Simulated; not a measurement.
All-electron atom: the dubnium ion Db7+ in [Rn] 5f12.

All-electron calculation, Dirac Kohn-Sham, PBEsol, spin-unpolarised, spherical densities, point nucleus; open shells fill j = l - 1/2 first. Program: a radial shooting solver on a logarithmic mesh with Libxc functionals.

Energy parts (eV):
| part | energy |
|---|---|
| total | -1082257.52 |
| kinetic | 1466030.83 |
| electron-nucleus | -2915983.96 |
| Hartree | 384174.25 |
| exchange-correlation | -16478.65 |

Orbitals (lengths in bohr, moments of r in powers of bohr; <r^-3> diverges for s and p1/2):
| orbital | occ. | eigenvalue (eV) | <r> | <r^-3> |
|---|---|---|---|---|
| 1s1/2 | 2 | -161863.7 | 0.01100 | - |
| 2s1/2 | 2 | -31971.63 | 0.04530 | - |
| 2p1/2 | 2 | -30926.01 | 0.03590 | - |
| 2p3/2 | 4 | -23336.66 | 0.04811 | 57740 |
| 3s1/2 | 2 | -8470.540 | 0.1192 | - |
| 3p1/2 | 2 | -8002.385 | 0.1111 | - |
| 3p3/2 | 4 | -6193.878 | 0.1329 | 15200 |
| 3d3/2 | 4 | -5506.716 | 0.1136 | 2742 |
| 3d5/2 | 6 | -5175.014 | 0.1198 | 1928 |
| 4s1/2 | 2 | -2394.169 | 0.2564 | - |
| 4p1/2 | 2 | -2176.913 | 0.2530 | - |
| 4p3/2 | 4 | -1675.067 | 0.2938 | 4312 |
| 4d3/2 | 4 | -1347.814 | 0.2862 | 751.1 |
| 4d5/2 | 6 | -1261.933 | 0.2975 | 510.8 |
| 4f5/2 | 6 | -830.8929 | 0.2781 | 135.6 |
| 4f7/2 | 8 | -806.3555 | 0.2834 | 124.3 |
| 5s1/2 | 2 | -649.0420 | 0.5144 | - |
| 5p1/2 | 2 | -557.0982 | 0.5273 | - |
| 5p3/2 | 4 | -420.5575 | 0.6102 | 1167 |
| 5d3/2 | 4 | -289.6419 | 0.6559 | 178.9 |
| 5d5/2 | 6 | -269.6458 | 0.6823 | 119.2 |
| 6s1/2 | 2 | -175.6276 | 1.076 | - |
| 6p1/2 | 2 | -144.9810 | 1.158 | - |
| 5f5/2 | 6 | -120.0461 | 0.8413 | 21.01 |
| 6p3/2 | 4 | -117.8828 | 1.355 | 225.8 |
| 5f7/2 | 6 | -116.3901 | 0.8602 | 18.89 |
| 6d3/2 | 0 | -80.8312 | 1.637 | 26.55 |
| 6d5/2 | 0 | -77.8744 | 1.697 | 17.79 |
| 7s1/2 | 0 | -71.7934 | 2.168 | - |

The highest occupied level is 5f7/2 at -116.39 eV. The density falls to 0.001 e/bohr^3 at r = 2.74 bohr.

Run time: the run behind this took 0.3 s of wall time on one thread (processor not recorded).
